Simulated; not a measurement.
Species: C$_{3}$H$_{5}$, SMILES `C=[C+]C` (charge 1, multiplicity 1).

Question: Give a relaxed geometry from B3LYP-D3(BJ)/def2-TZVP.

Answer: This is not unique; one that fits is the end point of this relaxation (other conformers can exist; outside a Z-matrix the atoms follow the SMILES, hydrogens last).
Cartesian coordinates (Å) in one orientation:
```xyz
8

C      1.484    -0.006    -0.097
C      0.224     0.050    -0.013
C     -1.175     0.065     0.078
H      2.014    -0.960    -0.159
H      2.080     0.911    -0.109
H     -1.540     0.454     1.033
H     -1.659     0.505    -0.798
H     -1.428    -1.020     0.064
```
